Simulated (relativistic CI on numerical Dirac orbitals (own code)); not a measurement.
**Energy levels of Ac²⁺**

Computed by Dirac-Coulomb-Breit CI, orbitals from a KLI potential per configuration, QED by a radiative potential, valence Slater integrals scaled by 0.85, configuration energies shifted to the measured levels that pair with them (semi-empirical) (own radial code, finite nucleus).

Configuration list (outside the closed core [Rn]): 7s, 6d, 5f, 7p, 7d, 7f, 8s, 8p, 6f, 9s, 8d, 9p, 5g, 9d. Levels of other configurations are missing.

The lowest level is 7s 2S_1/2, with 100 % of that term; Hund's rules for 7s give 2S with J = 1/2, in agreement.

```tsv
No.	Configuration	Term	J	E (cm⁻¹)	%	Landé g	jj configuration (%)
1	7s	2S	1/2	0.0	100	2.002	7s (100)
2	6d	2D	3/2	1320.4	100	0.799	6d3/2 (100)
3	6d	2D	5/2	3684.5	100	1.200	6d5/2 (100)
4	5f	2F°	5/2	23763.8	100	0.856	5f5/2 (100)
5	5f	2F°	7/2	25770.9	100	1.143	5f7/2 (100)
6	7p	2P°	1/2	30062.5	100	0.666	7p1/2 (100)
7	7p	2P°	3/2	37466.4	100	1.334	7p3/2 (100)
8	8s‡	2S	1/2	67720.6	100	2.002	8s (100)
9	7d‡	2D	3/2	71135.7	100	0.799	7d3/2 (100)
10	7d‡	2D	5/2	72100.1	100	1.200	7d5/2 (100)
11	8p‡	2P°	1/2	79108.6	100	0.666	8p1/2 (100)
12	6f‡	2F°	5/2	81120.6	100	0.857	6f5/2 (100)
13	6f‡	2F°	7/2	81456.9	100	1.143	6f7/2 (100)
14	8p‡	2P°	3/2	82074.1	100	1.334	8p3/2 (100)
15	9s‡	2S	1/2	95015.2	100	2.002	9s (100)
16	8d‡	2D	3/2	97184.1	100	0.800	8d3/2 (100)
17	8d‡	2D	5/2	97666.3	100	1.200	8d5/2 (100)
18	9p‡	2P°	1/2	100763.0	100	0.666	9p1/2 (100)
19	5g‡	2G	9/2	100835.0	100	1.111	5g9/2 (100)
20	5g‡	2G	7/2	100840.8	100	0.889	5g7/2 (100)
21	7f‡	2F°	5/2	102063.0	100	0.857	7f5/2 (100)
22	7f‡	2F°	7/2	102208.9	100	1.143	7f7/2 (100)
23	9p‡	2P°	3/2	102290.0	100	1.334	9p3/2 (100)
24	9d‡	2D	3/2	110661.6	100	0.800	9d3/2 (100)
25	9d‡	2D	5/2	110934.7	100	1.200	9d5/2 (100)
```

Energies count from the lowest computed level; ° marks odd parity. Filled j subshells are mostly left out of the jj labels. ‡ marks configurations that were not tied to measured data.

The mean weight of the leading LS term, summed over parents, in these 25 levels is 100 %, and that of the leading jj configuration (from the same eigenvectors) 100 %.

Configurations whose levels could be paired with our table of measured levels were shifted onto them, all but the ground configuration, by the median error of their levels; single terms can still be off by 1,000 to 2,000 cm⁻¹ or more, and rates follow the energies as ν³ (E1, M1) or ν⁵ (E2). The others borrow a shift and can be off by several thousand cm⁻¹ or more. The fine structure of a lone outer electron comes out too small, for d and f at times inverted, and misplaced configurations move strength between like terms. 6 of the 6 excited levels that our extract of the measured tables holds in this range could be paired (the sources list more); they are missed by 475 cm⁻¹ on average and 597 at most, after the shifts were fitted to these levels, and levels without a partner can miss by more.

Run time: the calculation behind this took 1.6 s of wall time on one thread of Intel Xeon 6975P-C (Granite Rapids). The host was shared with other jobs.
